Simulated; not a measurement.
Co2(CO)8 bridged (Co₂C₈O₈). Total charge 0; singlet. Geometry r2SCAN-D4/def2-SVP.

| atom | x (Å) | y (Å) | z (Å) |
| --- | --- | --- | --- |
| C1 | -0.3420 | 1.6700 | 1.8523 |
| C2 | 0.4360 | 2.5921 | -0.7368 |
| C3 | -2.0832 | 1.4095 | -0.0922 |
| C4 | -0.3658 | 0.0388 | -1.4286 |
| C5 | 1.5698 | -1.9149 | -1.1493 |
| C6 | -1.1795 | -2.1832 | -0.4216 |
| C7 | 0.5614 | -1.9238 | 1.5233 |
| C8 | 1.3574 | 0.2959 | 0.4965 |
| Co9 | -0.3064 | 1.2084 | 0.1130 |
| Co10 | 0.3018 | -1.2101 | -0.1085 |
| O11 | -0.3623 | 1.9982 | 2.9498 |
| O12 | 0.8663 | 3.5240 | -1.2467 |
| O13 | -3.2090 | 1.5719 | -0.2292 |
| O14 | -0.6769 | 0.0636 | -2.5545 |
| O15 | 2.3649 | -2.4330 | -1.7920 |
| O16 | -2.1019 | -2.8290 | -0.6331 |
| O17 | 0.7442 | -2.4050 | 2.5469 |
| O18 | 2.4252 | 0.5265 | 0.9108 |

Single mean-field runs in def2-TZVP are fitted with def2-universal-jkfit. The restricted singlet is unstable towards broken spin symmetry in Hartree–Fock (as tested in another run); at PBE-D4/def2-SVP, PBE-D4/def2-TZVP, r2SCAN-D4/def2-TZVP, PBE0-D4/def2-SVP and others this wasn't settled.

Task: Estimate the orbital energies around the gap (eV) with PBE-D4/def2-SVP, PBE-D4/def2-TZVP, r2SCAN-D4/def2-TZVP, PBE0-D4/def2-SVP, PBE0-D4/def2-TZVP.

Result: 
```tsv
orbital	PBE-D4/def2-SVP	PBE-D4/def2-TZVP	r2SCAN-D4/def2-TZVP	PBE0-D4/def2-SVP	PBE0-D4/def2-TZVP
HOMO−13	-11.03	-11.21	-11.64	-12.79	-12.89
HOMO−12	-10.97	-11.14	-11.57	-12.78	-12.86
HOMO−11	-10.61	-10.80	-11.21	-12.31	-12.42
HOMO−10	-10.51	-10.70	-11.14	-12.30	-12.40
HOMO−9	-10.41	-10.61	-11.03	-12.08	-12.19
HOMO−8	-7.82	-8.08	-8.37	-9.43	-9.61
HOMO−7	-7.48	-7.73	-8.01	-9.11	-9.28
HOMO−6	-7.42	-7.66	-7.89	-8.90	-9.07
HOMO−5	-7.25	-7.49	-7.74	-8.78	-8.95
HOMO−4	-7.11	-7.35	-7.59	-8.69	-8.85
HOMO−3	-6.87	-7.09	-7.33	-8.34	-8.49
HOMO−2	-6.42	-6.64	-6.82	-7.53	-7.68
HOMO−1	-6.21	-6.42	-6.58	-7.00	-7.14
HOMO	-5.72	-5.94	-6.11	-6.86	-7.00
LUMO	-2.84	-3.05	-2.99	-2.02	-2.14
LUMO+1	-2.79	-3.03	-2.99	-1.60	-1.78
LUMO+2	-2.50	-2.68	-2.60	-1.59	-1.70
LUMO+3	-2.23	-2.45	-2.32	-1.25	-1.35
LUMO+4	-2.21	-2.38	-2.27	-1.16	-1.31
LUMO+5	-2.10	-2.31	-2.22	-1.13	-1.29
```

Wall times with 18 atoms in the input: PBE-D4/def2-SVP single point, 4.9 s; PBE0-D4/def2-SVP single point, 4.9 s; PBE0-D4/def2-TZVP single point, 6 s; PBE-D4/def2-TZVP single point, 6 s; r2SCAN-D4/def2-TZVP single point, 6.5 s. They ran on one NVIDIA H100 GPU, with 2 threads of AMD EPYC 7R13. Launch command: `dft run in.yaml --threads 2 --pin off --events-out ev --progress --plain --max-ram 22528MiB --backend cuda --devices 0, --max-vram 18GiB`. This isn't a like-for-like benchmark. The hosts and some GPUs were shared with other jobs. The program was a development build.
